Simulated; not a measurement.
Final energies of AgF in kcal/mol relative to the state "singlet", each level at its own relaxed geometry (unnamed code in def2-TZVP with def2 ECPs; correlated levels with the program's default frozen cores; open shells unrestricted; singlets unrestricted at r2SCANh, unrestricted at CAM-B3LYP, restricted at MP2, restricted at CCSD(T)). Multiplicity 5 is not shown (unconverged, doubtful, dissociated or too high). These are local relaxations, not a global search.

The multiplicity alone is fixed; the levels may sit in different spatial states of the open shells.

CCSD(T) started from a stationary point reached with r2SCANh/def2-TZVP with def2 ECPs; MP2 started from a stationary point reached with r2SCANh/def2-TZVP with def2 ECPs, and so inherits that basin.

The structure taken as zero, at frozen-core CCSD(T)/def2-TZVP with def2 ECPs:

```xyz
2

Ag    -0.5354    -0.4552    -0.7021
F      0.5354     0.4552     0.7021
```
Charge 0, spin multiplicity 1.

```
state          ends at CCSD(T) as  r2SCANh  CAM-B3LYP   MP2  CCSD(T)
-------  ------------------------  -------  ---------  ----  -------
singlet  bonds of the start (C∞v)      0.0        0.0   0.0      0.0
triplet  bonds of the start (C∞v)     56.4       63.0  73.7      ___
```

Q: Estimate the withheld CCSD(T) energies.

A: 
- triplet, CCSD(T): 66.4

Frozen orbitals beyond the core potentials: 1. Spin–orbit coupling is left out, which matters for heavy atoms.
